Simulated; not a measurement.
Program: an electronic-structure code.

Input file:

```yaml
crystal:
  periodic: [false, false, false]
  atoms:
    - { symbol: B, position_ang: [-0.61432, 1.09138, -1.12962] }
    - { symbol: C, position_ang: [0.14857, 0.08024, -0.56599] }
    - { symbol: C, position_ang: [0.3087, -0.37556, 0.84201] }
    - { symbol: Cl, position_ang: [-0.60029, -1.91885, 1.13008] }
    - { symbol: H, position_ang: [-1.20334, 1.92374, -1.65138] }
    - { symbol: H, position_ang: [0.71252, -0.53659, -1.26411] }
    - { symbol: H, position_ang: [-0.09751, 0.34157, 1.55305] }
    - { symbol: H, position_ang: [1.34566, -0.60593, 1.08596] }
basis:
  gaussian: { orbitals: def2-SVP }
hamiltonian:
  xc: hf
neb:
  order_check: false
  images: 7
  f_tol: 0.05
  max_iterations: 8
  initial_path: idpp
  final_atoms:
    - { symbol: B, position: [-0.61432, 1.09138, -1.12962] }
    - { symbol: C, position: [0.14857, 0.08024, -0.56599] }
    - { symbol: C, position: [0.3087, -0.37556, 0.84201] }
    - { symbol: Cl, position: [2.05543, -0.67263, 1.23148] }
    - { symbol: H, position: [-1.20334, 1.92374, -1.65138] }
    - { symbol: H, position: [0.71252, -0.53659, -1.26411] }
    - { symbol: H, position: [-0.19814, -1.32109, 1.02626] }
    - { symbol: H, position: [-0.01915, 0.37671, 1.55928] }
```

Command:

```bash
$ dft run input.yaml --threads 1 --pin off --max-ram 2048MiB --backend cpu --events-out ev --progress --plain --runs-dir out
```

Question: What happens when this is run?

Answer: The input was rejected before any iteration.

```
Error: 8 input errors — fix all and re-run
  1. invalid value for `neb.final_atoms`: atom 0 takes position alone, and under basis.gaussian position_ang alone
  2. invalid value for `neb.final_atoms`: atom 1 takes position alone, and under basis.gaussian position_ang alone
  3. invalid value for `neb.final_atoms`: atom 2 takes position alone, and under basis.gaussian position_ang alone
  4. invalid value for `neb.final_atoms`: atom 3 takes position alone, and under basis.gaussian position_ang alone
  5. invalid value for `neb.final_atoms`: atom 4 takes position alone, and under basis.gaussian position_ang alone
  6. invalid value for `neb.final_atoms`: atom 5 takes position alone, and under basis.gaussian position_ang alone
  7. invalid value for `neb.final_atoms`: atom 6 takes position alone, and under basis.gaussian position_ang alone
  8. invalid value for `neb.final_atoms`: atom 7 takes position alone, and under basis.gaussian position_ang alone
```

The run behind this (8 atoms in its input) lasted 0.05 s of wall time on one thread of Intel Xeon at 2.5 GHz (Skylake/Cascade Lake). The host was shared, and the program was a development build.
